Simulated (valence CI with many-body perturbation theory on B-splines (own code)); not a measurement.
## Isoelectronic trend, 33 electrons, Se+ to Lv83+

Method: relativistic CI+MBPT: five valence electrons over a frozen Dirac-Fock core [Ar] 3d10, a basis of 9 s, 9 p, 8 d, 6 f, 3 g, 1 h functions for each j, with the one-electron correlation potential Σ1, the two-electron term Σ2, the three-electron term Σ3, Breit, model QED; selected CI, second order for the rest, scaled by the run's own slope (own B-spline code, finite nucleus). Basis and details of the method differ along the sequence, and some ions are missing.

Excitation energies in eV above the lowest level of each ion. Labels name the leading LS component, so a column can jump where levels mix; a blank means that no level of the computed list carries the label, and where several do, the lowest of them is shown. The ionisation energies from NIST are mostly theoretical or semi-empirical. By estimate, excited configurations hold to about 0.1 % in light ions and 0.5 % in heavy ones, terms of the ground configuration to 0.5 to 2 %, and small fine-structure intervals to 10 cm⁻¹ or more; near the neutral end and where shells cross, configurations can be misplaced by 0.1 to 0.6 eV.

| Ion | Lowest level | IE (eV) | IE, NIST (eV) | 4s²4p³ ²P°_1/2 | 4s4p⁴ ⁴P_5/2 | 4s4p⁴ ²S_1/2 | 4s²4p²4d ⁴F_3/2 | 4s²4p²4d ⁴F_5/2 | 4s4p⁴ ²P_3/2 | 4s²4p²4d ²G_7/2 |
| --- | --- | --- | --- | --- | --- | --- | --- | --- | --- | --- |
| Se+ | 4s²4p³ ⁴S°_3/2 | 21.128 | 21.196 ± 0.01 | 2.862 | 10.36 |  | 12.95 | 13.02 |  |  |
| Zr7+ | 4s²4p³ ⁴S°_3/2 | 133.5 | 133.7 ± 0.5 | 5.777 | 23.33 | 32.86 | 36.53 | 37.04 | 33.05 |  |
| Rh12+ | 4s²4p³ ⁴S°_3/2 | 278.37 | 277 ± 3 | 8.985 | 35.21 | 49.03 | 54.42 | 55.74 | 49.87 | 63.13 |
| Sn17+ | 4s²4p³ ⁴S°_3/2 | 467.99 | 466 ± 3 | 14.26 | 49.49 |  | 72.35 | 74.86 | 70.09 | 87.87 |
| Cs22+ | 4s²4p³ ⁴S°_3/2 | 701.95 | 700 ± 4 | 22.55 | 67.09 |  | 90.01 | 94.88 | 96.43 | 116.1 |
| Nd27+ | 4s²4p³ ²P°_3/2 | 980.17 | 978 ± 4 | 34.81 | 88.94 | 100.1 | 108.2 | 115.9 |  | 149.3 |
| Tb32+ | 4s²4p³ ²P°_3/2 | 1302.8 | 1301 ± 4 | 52.21 | 116.1 | 129.8 | 120.3 | 163.3 | 178.8 | 168.4 |
| Yb37+ | 4s²4p³ ²P°_3/2 | 1670.1 | 1668 ± 4 | 76.23 | 149.1 | 166.4 | 204.0 |  | 246.4 | 209.2 |
| Re42+ | 4s²4p³ ²P°_3/2 | 2082.5 | 2080 ± 4 | 108.7 | 199.7 | 212.1 | 253.3 |  | 214.1 | 258.6 |
| Hg47+ | 4s²4p³ ²P°_3/2 | 2540.5 | 2539 ± 4 | 151.8 | 252.9 | 269.0 | 313.4 |  | 271.0 | 318.9 |
| Rn53+ | 4s²4p³ ²P°_3/2 | 3151.1 | 3149 ± 5 | 221.8 | 337.7 | 356.4 | 403.8 | 402.9 | 358.4 | 409.9 |
| Pa58+ | 4s²4p³ ²P°_3/2 | 3711.5 | 3709 ± 6 | 299.4 | 429.0 | 449.6 | 498.9 | 497.8 | 451.6 | 505.3 |
| Fm67+ | 4s²4p³ ²P°_3/2 | 4840.7 | 4840 ± 40 | 500.4 | 656.7 | 680.4 | 732.2 | 730.8 | 682.2 | 739.3 |
| Db72+ | 4s²4p³ ²P°_3/2 | 5536.3 | 5530 ± 70 | 658.5 | 830.3 | 855.5 | 908.8 | 907.1 | 857.2 | 916.2 |
| Ds77+ | 4s²4p³ ²P°_3/2 | 6281.8 | 6280 ± 120 | 862.3 | 1049 | 1076 | 1132 | 1130 | 1077 | 1139 |
| Lv83+ | 4s²4p³ ²P°_3/2 | 7243.3 |  | 1188 | 1388 | 1417 | 1480 | 1478 | 1418 | 1488 |

Problem. Does the computed ground configuration or its J change in this range?

Solution. No, it stays 4s²4p³ with J = 3/2; its leading component is 95 % ⁴S° at the start and 50 % ²P° at the end, where the leading jj configuration holds 100 %.

Shares of the ionisation energy in eV, for some of the ions:

```tsv
Ion	Σ1	Σ2	Σ3	Breit	QED
Se+	0.375	-0.162	-0.0112	0.00167	0.00203
Rh12+	1.01	-0.0935	-0.134	-0.0870	0.00173
Cs22+	1.28	0.0454	-0.208	-0.348	-0.00793
Tb32+	1.44	0.156	-0.264	-0.805	-0.0410
Re42+	1.56	0.276	-0.310	-1.53	-0.127
Rn53+	1.65	0.409	-0.357	-2.66	-0.322
Fm67+	1.73	0.632	-0.422	-4.66	-0.837
Ds77+	1.79	0.847	-0.479	-6.48	-1.51
```

Timing: 16 timed runs behind this took 3.4 to 13 min of wall time each (median 4 min), on one thread of various Arm Neoverse and Intel Xeon processors. The hosts were shared, so the times are rough.
